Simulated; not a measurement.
Consider the isomerisation: `CC(F)[SiH2]F` → `C[SiH](F)CF`.

Program: an electronic-structure code. Geometries: PBE0-D4/def2-TZVP. ΔE: electronic, gas phase. CCSD(T)/CBS is the MP2 limit (def2-TZVPP, def2-QZVPP) plus CCSD(T) − MP2 in def2-TZVPP, frozen cores. One conformer a species, not always the lowest.

```tsv
species	HF/CBS(def2) energy (Eh)
`CC(F)[SiH2]F`	-567.25530
`C[SiH](F)CF`	-567.27022
```

Q: Work out ΔE.

A: ΔE = (-567.27022) − (-567.25530) = -0.01492 Eh = -0.41 eV. CCSD(T)/CBS gives -0.42 eV.

Largest T1 diagnostic among the species: 0.011.

Wall times of runs on species here: CCSD(T)/def2-TZVPP single point (2 runs), 2.2 to 2.4 min each. They ran on 4 threads of Arm Neoverse V2. Shared hosts; development build.
